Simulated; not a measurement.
`C#C[SiH](F)OC` + H₂Se → `CO[SiH](F)[SeH]` + `C#C` at 298.15 K and 1 bar (ligand exchange at the Si–C bond).

Program: an electronic-structure code. Geometries: PBE0-D4/def2-TZVP. ΔE: electronic, gas phase. CBS: MP2 limit from def2 TZ/QZ plus the TZ coupled-cluster correction, frozen cores. This one scheme is used for every species. For Se outer-core shells are correlated without core-valence functions, which leaves a few kJ/mol of doubt a bond. Scalar relativity is left out up to krypton. Each species was taken in one conformer, which may not be the lowest.

```
          species  CCSD(T)/CBS energy (Eh)  H − E (kJ/mol)  S (J/(mol·K))
  `C#C[SiH](F)OC`               -581.26380           218.1          368.4
             H₂Se              -2401.89790            45.8          219.1
`CO[SiH](F)[SeH]`              -2905.94213           188.7          376.1
            `C#C`                -77.22717            80.8          200.2
```

H − E and S are ideal-gas, rigid-rotor, harmonic terms from PBE0-D4/def2-TZVP, for one conformer and one mirror image of each species. 1 Eh = 2625.50 kJ/mol, R = 8.31446 J/(mol·K).

Question: By hand: ΔE, ΔH, ΔS and ΔG.

Answer: ΔE = (-2905.94213) + (-77.22717) − (-581.26380) − (-2401.89790) = -0.00760 Eh = -20.0 kJ/mol. Δ(H − E) = 188.7 + 80.8 − 218.1 − 45.8 = 5.6, so ΔH = -14.4 kJ/mol. ΔS = 376.1 + 200.2 − 368.4 − 219.1 = -11.2 J/(mol·K). ΔG = -14.4 − 298.15 × (-11.2)/1000 = -11.1 kJ/mol.

Question: By hand: the equilibrium constant, and the temperature at which ΔG would vanish if ΔH and ΔS stayed fixed.

Answer: log₁₀ K = −ΔG/(RT ln 10) = 1.9. ΔG = 0 at ΔH/ΔS = 1286 K, though so small a ΔS makes that figure unsure.

The number of gas molecules stays the same, so ΔS is small and ΔH decides. A doubt of 5 kJ/mol in ΔE shifts log₁₀ K by 0.9 here. Other conformers and mirror images would add mixing entropy, several J/(mol·K) or more a flexible species. These are equilibria of isolated gas molecules and say nothing of rates. Largest T1 diagnostic: 0.013 (customary marks: 0.02 for closed shells, 0.045 for open ones).

Wall-clock times of runs on species here (3 to 11 atoms): PBE0-D4/def2-TZVP relaxation (4 runs), 2.4 to 39 s each; PBE0-D4/def2-TZVP vibrational analysis (4 runs), 4.5 s to 3.2 min each. They ran on 2 to 4 threads of various AMD EPYC, Arm Neoverse and Intel Xeon processors (where recorded). Some hosts were shared, and the program was a development build.
